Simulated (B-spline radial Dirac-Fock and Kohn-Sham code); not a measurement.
## Compton profile of Mt⁷⁺

System: Mt⁷⁺, [Rn] 5f14 6d2 (predicted ground configuration).

The run's input, task.json:

```json
{"items": [{
  "Z": 109,
  "q": 7,
  "cfg": [[1, 0, 2], [2, 0, 2], [2, 1, 6], [3, 0, 2], [3, 1, 6], [3, 2, 10], [4, 0, 2], [4, 1, 6], [4, 2, 10], [4, 3, 14], [5, 0, 2], [5, 1, 6], [5, 2, 10], [5, 3, 14], [6, 0, 2], [6, 1, 6], [6, 2, 2]],
  "A": 277,
  "rrms": 6.0196,
  "do": ["scatter"],
  "s": [0.0, 0.09, 0.11, 0.13, 0.15, 0.18, 0.22, 0.26, 0.31, 0.37, 0.45, 0.54, 0.64, 0.77, 0.92, 1.1, 1.32, 1.58, 1.9, 2.27, 2.72, 3.25, 3.89],
  "pz": [0, 0.1, 0.2, 0.3, 0.4, 0.5, 0.6, 0.8, 1.0, 1.2, 1.4, 1.6, 1.8, 2.0, 2.5, 3.0, 4.0, 5.0, 7.0, 10.0, 15.0, 20.0, 30.0, 40.0, 60.0, 100.0],
  "hv_scatter": [1000, 5000, 17479.3, 20000, 100000, 200000, 500000, 1000000]
}]}
```

Launch: `python xray_run.py task.json out`

These are calculated numbers from a radial atomic solver; the model is the impulse approximation on Dirac-Fock densities. pz is in atomic units of momentum; subshell profiles are per electron, for a selection of subshells; open shells are spread over both j values by their weights.

```
 pz   J total   J 3s1/2   J 4f7/2   J 5d3/2   J 6d5/2
  0     8.360    0.0448    0.0355    0.0998     0.262
0.2     8.338    0.0448    0.0355    0.0998     0.262
0.3     8.309    0.0447    0.0355    0.0998     0.262
0.4     8.266    0.0447    0.0355    0.0998     0.262
0.5     8.209    0.0447    0.0355    0.0998     0.261
0.6     8.134    0.0446    0.0355    0.0998     0.260
0.8     7.932    0.0445    0.0355    0.0998     0.255
  1     7.657    0.0443    0.0355    0.0998     0.242
1.2     7.321    0.0442    0.0355    0.0996     0.219
1.4     6.950    0.0439    0.0355    0.0994     0.188
1.6     6.574    0.0437    0.0355    0.0989     0.153
1.8     6.218    0.0434    0.0355    0.0982     0.118
  2     5.899    0.0431    0.0355    0.0971    0.0858
2.5     5.271    0.0421    0.0355    0.0922    0.0332
  3     4.785    0.0410    0.0355    0.0840    0.0135
  4     3.845    0.0383    0.0355    0.0600   0.00897
  5     2.969    0.0351    0.0352    0.0351   0.00726
  7     1.944    0.0278    0.0335   0.00898   0.00187
 10     1.308    0.0173    0.0268   0.00528  0.000768
 15    0.7043   0.00653    0.0128   0.00208  0.000296
 20    0.4124   0.00355   0.00478  0.000512  7.35e-05
 30    0.1723   0.00310  0.000579  0.000373  5.40e-05
 40   0.08596   0.00166  7.95e-05  0.000173  2.23e-05
 60   0.02936  0.000215  2.72e-06  2.34e-05  2.50e-06
100  0.007613  9.47e-05    < 1e-6    < 1e-6    < 1e-6
```

J(0) = 8.360. The 6p3/2 subshell gives the largest part, 13 %.

Mean momentum ⟨p⟩ by subshell (a.u.): 1s1/2 163, 2s1/2 57.5, 2p1/2 73.4, 2p3/2 50.6, 3s1/2 27.1, 3p1/2 32.2, 3p3/2 25.5, 3d3/2 30.5, 3d5/2 28.9, 4s1/2 14.6, 4p1/2 16.5, 4p3/2 13.8, 4d3/2 15.6, 4d5/2 14.9, 4f5/2 16.7, 4f7/2 16.4, 5s1/2 7.79, 5p1/2 8.44, 5p3/2 7.15, 5d3/2 7.50, 5d5/2 7.16, 5f5/2 6.76, 5f7/2 6.60, 6s1/2 3.63, 6p1/2 3.80, 6p3/2 3.10, 6d3/2 2.89, 6d5/2 2.76.
